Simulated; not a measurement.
PBE against PBE0 for GeI3, multiplicity 2. Each level is taken at its own relaxed geometries (where no basis is named, def2-TZVP with def2 ECPs; DFT functionals carry a dispersion term only where D3 is named).

The structure compared is the lowest at PBE0 among those that both levels reach and that pass the checks made (modes over 15 cm⁻¹, clear bonding, no singlet with degenerate open orbitals and, where defined, T1 under 0.022 for singlets or 0.03 for open shells and <S²> within 0.1 of the pure value). Its geometry at PBE0:

```xyz
4

I      2.2216    -0.9148    -0.1717
Ge    -0.0088    -0.0009     0.6081
I     -1.8986    -1.4637    -0.2324
I     -0.3141     2.3792    -0.2040
```
Charge 0, spin multiplicity 2.

| quantity | PBE | PBE0 | PBE − PBE0 |
|---|---|---|---|
| mean I–Ge bond (Å) | 2.570 | 2.533 | +0.036 |
| highest mode (cm⁻¹) | 236 | 255 | -19 |
| harmonic zero-point energy (kcal/mol) | 1.19 | 1.29 | -0.10 |

The ab initio and DFT runs are unrestricted. Only some starts were tried; other isomers or loose complexes may lie lower. Modes are matched by rank, not by symmetry. 

PBE0 is itself an approximate functional, so these are differences between two approximations. Differences are taken before rounding.
Like structures have the same bonds, angles within 12° and torsions within 30°; open shells and d-metal species must also agree within 0.045 Å and 12 % in the top mode, and such a diatomic may not be both longer by over 0.015 Å and stiffer by over 3 % at one level, to screen out the grossest mismatches of electronic state.
Spin–orbit coupling is left out, which matters for heavy atoms.
Bonds are judged by distance (1.2 times the sum of covalent radii, 1.32 for bridging hydrogen, 1.5 where pieces are held stiffly; atoms across a flat four-ring of two O, N, S or halogen bridges, and doubly bridged s-block atoms, are not joined).
